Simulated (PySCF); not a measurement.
Compound: BMe2(OAc), C4H9BO2.
Bonds: B1–C2, B1–C6, B1–O10, B1–O13, O10–C11, C11–C12, C11–O13. Hydrogens: H3, H4, H5 on C2; H7, H8, H9 on C6; H14, H15, H16 on C12.

NICS is the negative of the GIAO shielding at a point without a nucleus: at the ring centre (0) and 1 Å above and below it (1); zz is the component along the ring normal. Level: GIAO KT2/pcSseg-1 (PySCF, non-relativistic, gas phase) on the PBE0-D3(BJ)/def2-SVP geometry, one conformer.

Ring bond lengths (Å): B1–O10 1.611, O10–C11 1.268, C11–O13 1.268, O13–B1 1.613.

**Question.** What do the NICS probes read (ppm)?

**Answer.** 
```
          ring                            type  NICS(0)  NICS(1), two faces  NICS(1)zz, two faces  rms pucker (Å)  centre to ring atoms, mean (Å)
B1–O10–C11–O13  4-membered ring with B and 2 O     -3.1         -2.1 / -2.1           -2.9 / -2.7            0.00                            1.01
```

**Question.** What do they say, and how far can they be read as aromaticity?

**Answer.** 
- B1–O10–C11–O13: mean NICS(1)zz -2.8 ppm, near zero. B1 has four or more neighbours; no verdict on aromaticity is drawn.

**Question.** Give the inner angles of the rings.

**Answer.** 
- B1–O10–C11–O13: B1 80.3°, O10 84.8°, C11 110.2°, O13 84.7°; sum 360.0° against 360° for a flat convex ring.

**Question.** How shielded are the nuclei of the rings and their hydrogens (means over atoms taken as equivalent)?

**Answer.** 
```json
{"atoms": "B1", "environment": "boron bonded to 2 C and 2 O", "σ isotropic (ppm)": "79.5"}
{"atoms": "O10 (×2)", "environment": "oxygen bonded to B and C", "σ isotropic (ppm)": "-7.0"}
{"atoms": "C11", "environment": "carbon bonded to C and 2 O", "σ isotropic (ppm)": "4.1"}
```

**Question.** How do the values depend on the level or the medium?

**Answer.** 
| level | NICS(0), B1–O10–C11–O13 | mean NICS(1)zz, B1–O10–C11–O13 |
| --- | --- | --- |
| KT2/pcSseg-1, gas | -3.1 | -2.8 |
| PBE0/pcSseg-1, gas | -3.2 | -3.1 |

The geometry is the same throughout.

Wall-clock times with 16 atoms in the input: PBE0/pcSseg-1 NMR shielding, 26 s; KT2/pcSseg-1 NMR shielding, 27 s. They ran on one thread of Arm Neoverse V1. This isn't a like-for-like benchmark. The hosts were shared with other jobs, which can slow a run.
